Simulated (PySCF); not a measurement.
Precursor series metal swap MX4 OCH3. Gas-phase values, no solvent. One relaxed conformer stands for each flexible species; it need not be the lowest.

Calculation: TPSSh-D3(BJ)/def2-TZVP // BP86-D3(BJ)/def2-SVP run with PySCF. All candidates: neutral, multiplicity 1. 

The HOMO–LUMO gap comes out as 3.90 eV. The LUMO comes out as -3.95 eV. The HOMO is -7.85 eV.

Task: Which member has these values?
A) [Zr(OCH3)4]
B) [V(=O)(OCH3)3]
C) [W(=O)2(OCH3)2]
D) [Cr(=O)2(OCH3)2]

Result: D, [Cr(=O)2(OCH3)2]. The others give [W(=O)2(OCH3)2]: 5.67 eV, -1.91 eV, -7.59 eV; [Zr(OCH3)4]: 6.63 eV, -0.08 eV, -6.70 eV; [V(=O)(OCH3)3]: 4.71 eV, -2.40 eV, -7.11 eV
